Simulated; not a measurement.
Reaction (ligand exchange at a B–C bond): `B[CH](C)[GeH3]` + `[OH][GeH2][F]` → `B[O][GeH2][F]` + `C[CH2][GeH3]`

Gas-phase electronic energies from the program, PBE0-D4/def2-TZVP geometries. CCSD(T)/CBS is the MP2 limit (def2-TZVPP, def2-QZVPP) plus CCSD(T) − MP2 in def2-TZVPP, frozen cores. Functionals use def2-TZVPP. B3LYP here is the variant with VWN-RPA as its local correlation; programs differ in this. For Ge outer-core shells are correlated without core-valence functions, which leaves a few kJ/mol of doubt a bond. Scalar relativity is left out up to krypton. Each species was taken in one conformer, which may not be the lowest.

(1) Is it downhill or uphill in electronic energy at CCSD(T)/CBS, and by how much? (An estimate is asked.)

(2) What do these levels give: PBE-D4, B3LYP-D4, ωB97X-V, ωB97M-V, B2PLYP, HF/def2-TZVPP, SCS-MP2/def2-TZVPP, CCSD/def2-TZVPP, CCSD(T)/def2-TZVPP, HF/def2-QZVPP, MP2/def2-QZVPP, MP2/CBS(def2)? (Best estimate.)

Largest T1 diagnostic among the species: 0.013.

Answers

(1) Computed: Downhill: ΔE = -115.2 kJ/mol.

(2) Computed: PBE-D4 -106.8, B3LYP-D4 -121.6, ωB97X-V -119.7, ωB97M-V -116.5, B2PLYP -123.9, HF/def2-TZVPP -143.5, SCS-MP2/def2-TZVPP -122.1, CCSD/def2-TZVPP -121.9, CCSD(T)/def2-TZVPP -118.6, HF/def2-QZVPP -144.3, MP2/def2-QZVPP -113.8, MP2/CBS(def2) -112.1 kJ/mol.

The D4 term adds +4.4 kJ/mol with B3LYP and +2.3 kJ/mol with PBE0; it sums over pairs of atoms, weighted by their polarisabilities, and B3LYP, whose exchange is more repulsive, gets the larger term. In def2-TZVPP, CCSD(T) changes the Hartree–Fock value by +24.9 kJ/mol (the triples alone add +3.3 kJ/mol) and MP2 changes it by +28.0 kJ/mol.

Wall-clock times of runs on species here (6 to 13 atoms): PBE-D4/def2-TZVPP single point (4 runs), 1.2 to 3.1 s each on 2 to 4 threads; CCSD(T)/def2-TZVPP single point (4 runs), 2.6 s to 4.3 min each on 2 to 4 threads, plus one NVIDIA H100 GPU for one of the runs. They ran on various AMD EPYC and Arm Neoverse processors. The hosts and some GPUs were shared with other jobs. The program was a development build.
